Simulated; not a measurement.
A set of 12 reactions (ligand exchange), with CCSD(T)/CBS values in kJ/mol:

```
                                                                                            reaction      ΔE
`O[B-]1(F)OC(C(F)(F)F)=CC(C(F)(F)F)=[O+]1` + HCl → `O[B-]1(Cl)OC(C(F)(F)F)=CC(C(F)(F)F)=[O+]1` + H–F    54.8
                                                              `B[SiH2]CS` + H–F → `B[SiH2]F` + CH₃SH  -131.0
                                 `[CH3][AlH][SiH2][SnH3]` + CH₃OH → `CO[SiH2][SnH3]` + `[CH3][AlH2]`   -60.4
                                  `[CH3][Al]([OH])[AlH2]` + `FCS` → `FC[S][AlH2]` + `[CH3][AlH][OH]`  -126.2
                                       `OB([SiH3])C(F)Cl` + `O[SiH3]` → `[SiH3]O[SiH3]` + `OBC(F)Cl`  -135.3
                 `F[Si](F)(F)O[Si](Cl)(Cl)Cl` + `O[SiH3]` → `[SiH3]O[Si](Cl)(Cl)Cl` + `O[Si](F)(F)F`   -10.9
                                               `C[Si@H]1C[C@H]1F` + HCl → `F[C@H]1C[Si@@H]1Cl` + CH₄   -93.1
                            `[AlH2][SiH]([SiH3])Cl` + `CCB(O)O` → `CCB(O)O[SiH3]` + `[AlH2][SiH2]Cl`   -78.7
                                                               `B[SiH2]CS` + H₂S → `SC[SiH2]S` + BH₃   -84.5
                                     `[F][Ge]([F])([F])[SeH]` + HCl → `[F][Ge]([F])([F])[Cl]` + H₂Se    -0.4
                                     `[CH3][Al]([SiH3])[BH]O` + HCl → `[CH3][Al]([SiH3])[Cl]` + `BO`  -217.2
                                                 `F[SiH2][O][ZnH]` + NH₃ → `[NH2][ZnH]` + `O[SiH2]F`    65.9
```

Computed with an electronic-structure code on PBE0-D4/def2-TZVP structures; ΔE is electronic, products minus reactants. CBS: MP2 limit from def2 TZ/QZ plus the TZ coupled-cluster correction, frozen cores. This one scheme is used for every species. Functionals use def2-TZVPP. B3LYP here is the variant with VWN-RPA as its local correlation; programs differ in this. def2 core potentials past Kr. For Ge, Se, Sn outer-core shells are correlated without core-valence functions, which leaves a few kJ/mol of doubt a bond. Scalar relativity is left out up to krypton. Each species was taken in one conformer, which may not be the lowest. Close contacts that the SMILES don't draw, and that count in the energies: Al···F 2.00 Å in `FC[S][AlH2]`.

Give the mean, mean absolute and largest difference (level minus CCSD(T)/CBS, kJ/mol) for: r2SCAN-D4, B3LYP-D4, ωB97M-V, PBE, PBE0, B3LYP, HF/def2-TZVPP, MP2/def2-TZVPP, CCSD/def2-TZVPP, CCSD(T)/def2-TZVPP, HF/def2-QZVPP, MP2/def2-QZVPP, MP2/CBS(def2), CCSD/CBS(def2). (An estimate is asked.)

The calculation gave: 
| level | mean | mean absolute | largest |
| --- | --- | --- | --- |
| r2SCAN-D4 | 0.8 | 4.1 | 8.9 |
| B3LYP-D4 | 0.0 | 3.4 | -8.2 |
| ωB97M-V | -2.6 | 3.7 | -10.1 |
| PBE | 9.8 | 11.7 | 26.5 |
| PBE0 | 6.4 | 8.0 | 18.6 |
| B3LYP | -0.2 | 6.4 | -18.9 |
| HF/def2-TZVPP | -9.6 | 17.4 | -33.4 |
| MP2/def2-TZVPP | -4.8 | 5.0 | -10.4 |
| CCSD/def2-TZVPP | 0.5 | 4.0 | 10.6 |
| CCSD(T)/def2-TZVPP | 1.4 | 2.3 | 6.4 |
| HF/def2-QZVPP | -10.2 | 18.4 | -35.3 |
| MP2/def2-QZVPP | -5.9 | 6.0 | -12.6 |
| MP2/CBS(def2) | -6.2 | 6.8 | -13.7 |
| CCSD/CBS(def2) | -0.9 | 2.5 | -4.7 |

The largest T1 diagnostic in the set is 0.016, for `[NH2][ZnH]` (customary mark 0.02).

CCSD(T)/CBS is a level of theory with its own doubt, and the functionals carry their triple-zeta basis error, so these figures describe this set and don't rank the functionals.

Wall-clock times of runs on species here (2 to 18 atoms): PBE0-D4/def2-TZVPP single point (42 runs), 0.15 to 22 s each on 2 to 11 threads, plus one NVIDIA H100 GPU for 5 of the runs; B3LYP-D4/def2-TZVPP single point (42 runs), 0.25 to 37 s each on 2 to 11 threads, plus one NVIDIA H100 GPU for 5 of the runs; wB97M-V/def2-TZVPP single point (42 runs), 0.55 to 44 s each on 2 to 11 threads, plus one NVIDIA H100 GPU for 5 of the runs; CCSD(T)/def2-QZVPP single point (11 runs), 0.75 s to 6.2 min each on 2 to 4 threads; PBE0-D4/def2-TZVP relaxation (42 runs), 0.6 s to 3.6 min each on 2 to 11 threads, plus one NVIDIA H100 GPU for 5 of the runs; PBE0-D4/def2-TZVP vibrational analysis (33 runs), 1.2 s to 4.5 min each on 2 to 4 threads, plus one NVIDIA H100 GPU for one of the runs. They ran on various AMD EPYC, Arm Neoverse and Intel Xeon processors (where recorded). Some hosts and some GPUs were shared, so the times are rough. The program was a development build.
